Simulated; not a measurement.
Program: an electronic-structure code.

Input file:

```yaml
crystal:
  periodic: [false, false, false]
  atoms:
    - { symbol: "N", position_ang: [-1.060627, 0.846744, 0.08024] }
    - { symbol: C, position_ang: [0.131537, 0.047846, 0.544943] }
    - { symbol: B, position_ang: [0.588006, -1.089602, -0.437335] }
    - { symbol: Cl, position_ang: [0.072062, -1.088929, -2.132017] }
    - { symbol: H, position_ang: [-0.821078, 1.188636, -0.888052] }
    - { symbol: H, position_ang: [-1.06364, 1.728336, 0.659252] }
    - { symbol: H, position_ang: [1.036216, 0.668289, 0.738515] }
    - { symbol: H, position_ang: [-0.11615, -0.407412, 1.520661] }
    - { symbol: H, position_ang: [1.322074, -1.940107, -0.103307] }
basis:
  gaussian: { orbitals: STO-3G }
hamiltonian:
  xc: cam_b3lyp
md:
  timestep: 0.5
  n_steps: 25
  ensemble: nve
  temperature: 30000.0
  initial_velocities: maxwell_boltzmann
  seed: 222529
scf:
  lower_state_search: "off"
```

Command:

```bash
$ dft run input.yaml --threads 1 --pin off --max-ram 2048MiB --backend cpu --events-out ev --progress --plain --runs-dir out
```

Problem. Is this a sound run?

Solution. The starting temperature is far beyond what bonds survive. The program accepted the input, but its numbers aren't properties of this system. The run went to its last step.

```
md step     0: t =     0.00 fs  T = 30000.0 K  F+E_penalty+E_count = -15627.96594342 eV  E_kin = 27.144600 eV  conserved = -15600.82134365 eV  (12 SCF iters)
md step     1: t =     0.50 fs  T = 29201.0 K  F+E_penalty+E_count = -15627.16149898 eV  E_kin = 26.421657 eV  conserved = -15600.73984235 eV  (18 SCF iters)
md step     2: t =     1.00 fs  T = 27287.0 K  F+E_penalty+E_count = -15625.38589220 eV  E_kin = 24.689806 eV  conserved = -15600.69608605 eV  (19 SCF iters)
md step     3: t =     1.50 fs  T = 24929.5 K  F+E_penalty+E_count = -15623.23890117 eV  E_kin = 22.556714 eV  conserved = -15600.68218717 eV  (19 SCF iters)
md step     4: t =     2.00 fs  T = 22385.9 K  F+E_penalty+E_count = -15620.93813446 eV  E_kin = 20.255209 eV  conserved = -15600.68292582 eV  (20 SCF iters)
md step     5: t =     2.50 fs  T = 19703.3 K  F+E_penalty+E_count = -15618.50864688 eV  E_kin = 17.827949 eV  conserved = -15600.68069780 eV  (20 SCF iters)
md step     6: t =     3.00 fs  T = 16951.8 K  F+E_penalty+E_count = -15616.00551802 eV  E_kin = 15.338291 eV  conserved = -15600.66722663 eV  (20 SCF iters)
md step     7: t =     3.50 fs  T = 14333.9 K  F+E_penalty+E_count = -15613.61818318 eV  E_kin = 12.969558 eV  conserved = -15600.64862522 eV  (22 SCF iters)
md step     8: t =     4.00 fs  T = 12110.2 K  F+E_penalty+E_count = -15611.59311825 eV  E_kin = 10.957596 eV  conserved = -15600.63552267 eV  (24 SCF iters)
md step     9: t =     4.50 fs  T = 10461.4 K  F+E_penalty+E_count = -15610.09833219 eV  E_kin = 9.465721 eV  conserved = -15600.63261151 eV  (24 SCF iters)
md step    10: t =     5.00 fs  T =  9421.3 K  F+E_penalty+E_count = -15609.16215812 eV  E_kin = 8.524591 eV  conserved = -15600.63756723 eV  (24 SCF iters)
md step    11: t =     5.50 fs  T =  8904.3 K  F+E_penalty+E_count = -15608.70274230 eV  E_kin = 8.056804 eV  conserved = -15600.64593868 eV  (26 SCF iters)
md step    12: t =     6.00 fs  T =  8768.0 K  F+E_penalty+E_count = -15608.58800117 eV  E_kin = 7.933504 eV  conserved = -15600.65449690 eV  (27 SCF iters)
md step    13: t =     6.50 fs  T =  8863.6 K  F+E_penalty+E_count = -15608.68152447 eV  E_kin = 8.019937 eV  conserved = -15600.66158754 eV  (30 SCF iters)
md step    14: t =     7.00 fs  T =  9063.8 K  F+E_penalty+E_count = -15608.86752849 eV  E_kin = 8.201081 eV  conserved = -15600.66644762 eV  (31 SCF iters)
md step    15: t =     7.50 fs  T =  9277.3 K  F+E_penalty+E_count = -15609.06291548 eV  E_kin = 8.394254 eV  conserved = -15600.66866173 eV  (39 SCF iters)
md step    16: t =     8.00 fs  T =  9456.0 K  F+E_penalty+E_count = -15609.22407876 eV  E_kin = 8.556016 eV  conserved = -15600.66806250 eV  (48 SCF iters)
md step    17: t =     8.50 fs  T =  9597.3 K  F+E_penalty+E_count = -15609.34959490 eV  E_kin = 8.683873 eV  conserved = -15600.66572237 eV  (46 SCF iters)
md step    18: t =     9.00 fs  T =  9722.6 K  F+E_penalty+E_count = -15609.46276695 eV  E_kin = 8.797204 eV  conserved = -15600.66556326 eV  (37 SCF iters)
md step    19: t =     9.50 fs  T =  9858.6 K  F+E_penalty+E_count = -15609.58320997 eV  E_kin = 8.920282 eV  conserved = -15600.66292767 eV  (35 SCF iters)
md step    20: t =    10.00 fs  T = 10042.2 K  F+E_penalty+E_count = -15609.74761025 eV  E_kin = 9.086407 eV  conserved = -15600.66120310 eV  (29 SCF iters)
md step    21: t =    10.50 fs  T = 10298.3 K  F+E_penalty+E_count = -15609.98022360 eV  E_kin = 9.318152 eV  conserved = -15600.66207159 eV  (27 SCF iters)
md step    22: t =    11.00 fs  T = 10614.1 K  F+E_penalty+E_count = -15610.26874118 eV  E_kin = 9.603810 eV  conserved = -15600.66493088 eV  (27 SCF iters)
md step    23: t =    11.50 fs  T = 10944.6 K  F+E_penalty+E_count = -15610.57158507 eV  E_kin = 9.902906 eV  conserved = -15600.66867900 eV  (27 SCF iters)
md step    24: t =    12.00 fs  T = 11229.0 K  F+E_penalty+E_count = -15610.83341538 eV  E_kin = 10.160205 eV  conserved = -15600.67321019 eV  (27 SCF iters)
md step    25: t =    12.50 fs  T = 11393.5 K  F+E_penalty+E_count = -15610.98828901 eV  E_kin = 10.309098 eV  conserved = -15600.67919122 eV  (27 SCF iters)
Total energy: -15610.98838270 eV, -573.6932415561 hartree
Atom 0 at    -1.084929     0.414046     0.200549 Å, force     4.533288     4.334965     4.147858 eV/Å
Atom 1 at     0.580715     0.274215     0.247350 Å, force    -4.027808    -3.587605    -0.479630 eV/Å
Atom 2 at     0.390901    -1.349421    -0.268408 Å, force    -4.602735     3.494173    -0.803782 eV/Å
Atom 3 at     0.114934    -0.954590    -2.080879 Å, force     1.128240    -0.956714    -0.245657 eV/Å
Atom 4 at    -2.216576     1.021550    -2.645885 Å, force     0.481582    -0.260034     0.436932 eV/Å
Atom 5 at    -1.444815     1.796696     0.729449 Å, force     1.251506    -2.714839    -1.292785 eV/Å
Atom 6 at     1.485976     0.802910     0.715036 Å, force    -1.782643     0.041778    -0.599273 eV/Å
Atom 7 at    -1.113882     0.961939     1.411740 Å, force    -0.541549    -1.106849    -1.584348 eV/Å
Atom 8 at    -0.761792    -1.968145    -0.019108 Å, force     3.560120     0.755124     0.420684 eV/Å
Dipole moment:     0.330233     0.333316     0.920247 e Å
```

Run time: the CAM-B3LYP/STO-3G dynamics run behind this (9 atoms in its input) took 33 s on one thread of Arm Neoverse V1, with a peak memory of 0.079 GiB. The host was shared, so the time is rough. The program was a development build.
